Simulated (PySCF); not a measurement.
## Telling isomers of C7H8N2 apart by NMR

- geometry: GFN2-xTB
- PBE0/pcSseg-1 with gauge-including orbitals
- run in PySCF 2.14.0 with density-fitted response routines
- non-relativistic Hamiltonian, one conformer, in vacuum, one averaged value for each set of equivalent atoms

References, each an isolated molecule treated in the same way: TMS for ¹H (σ = 31.72 ppm), ¹³C (σ = 186.93 ppm). Where no couplings were computed, multiplicities follow the n + 1 count of equivalent neighbours, and m marks all less simple cases (inequivalent or close neighbours, rings, F or P nearby). Shifts are as computed. Against solution values, carbons near 30 ppm lie about +3 ppm off and those near 130 ppm about +5 ppm. Of 1211 compounds with measured shifts, 218 miss one by over three times the rms of a fit or turn the order of signals round; such compounds aren't used in these exercises. OH and NH positions are gas-phase values without hydrogen bonding to other molecules.

(1) Tabulate the signals of `C/N=C\c1ccncc1`, `N#CC1=N[C@@H]1C1CCC1`, `CCc1ccc(C#N)[nH]1`, `C/N=C/c1ccccn1` and their relative energies.

(2) What is the quickest way to tell CCc1ccc(C#N)[nH]1 from C/N=C/c1ccccn1?

(3) What is the quickest way to tell N#CC1=N[C@@H]1C1CCC1 from C/N=C/c1ccccn1?

(4) What is the quickest way to tell C/N=C\c1ccncc1 from CCc1ccc(C#N)[nH]1?

Answers

(1) 
```tsv
SMILES	carbon types	δC	δH	E rel. (kcal/mol)
C/N=C\c1ccncc1	1×C 5×CH 1×CH3	164.7, 156.4, 145.1, 126.9, 43.2	9.12 (d, 2H), 8.81 (s, 1H), 7.19 (d, 2H), 3.81 (s, 3H)	14.5
N#CC1=N[C@@H]1C1CCC1	2×C 2×CH 3×CH2	179.2, 115.4, 46.8, 34.7, 25.1, 22.8, 16.9	3.08 (m, 1H), 2.29 (m, 1H), 2.28 (m, 1H), 2.09 (m, 1H), 1.90 (m, 1H), 1.85 (m, 1H), 1.56 (m, 1H), 1.10 (m, 1H)	73.7
CCc1ccc(C#N)[nH]1	3×C 2×CH 1×CH2 1×CH3	143.5, 128.8, 119.1, 112.7, 104.2, 26.4, 20.4	7.65 (br s, 1H), 7.02 (m, 1H), 6.23 (m, 1H), 2.65 (q, 2H), 1.23 (t, 3H)	0.0
C/N=C/c1ccccn1	1×C 5×CH 1×CH3	169.8, 160.5, 154.8, 141.8, 129.3, 127.6, 51.8	8.95 (d, 1H), 8.60 (d, 1H), 8.56 (s, 1H), 8.01 (m, 1H), 7.37 (m, 1H), 4.00 (s, 3H)	5.2
```

Energies are electronic energies at PBE0/pcSseg-1 on these geometries, without zero-point or thermal terms, each for the one conformer computed, which needn't be the lowest.

(2) Both give the same number of carbon signals, but DEPT or the intensities differ. The first has an sp3 CH2 on an aromatic ring at 26.4 ppm, the second a C=N carbon (CH) at 169.8 ppm. Their most deshielded carbons lie at 143.5 and 169.8 ppm. In the proton spectra the most deshielded non-exchanging signals are 7.02 (m, 1H) and 8.95 (d, 1H).

(3) Both give the same number of carbon signals, but DEPT or the intensities differ. The first has a three-membered-ring carbon (CH) at 46.8 ppm, the second a C=N carbon (CH) at 169.8 ppm. Their most deshielded carbons lie at 179.2 and 169.8 ppm. In the proton spectra the most deshielded non-exchanging signals are 3.08 (m, 1H) and 8.95 (d, 1H).

(4) Count the carbon signals: 5 against 7. The first has a C=N carbon (CH) at 164.7 ppm, the second an sp3 CH2 on an aromatic ring at 26.4 ppm. Their most deshielded carbons lie at 164.7 and 143.5 ppm. In the proton spectra the most deshielded non-exchanging signals are 9.12 (d, 2H) and 7.02 (m, 1H).

Time and hardware: 4 timed runs behind this (PBE0/pcSseg-1 NMR shielding; inputs of 17 atoms) took 22 to 69 s of wall time each, on one thread of AMD EPYC (where recorded). Some hosts were shared with other jobs.
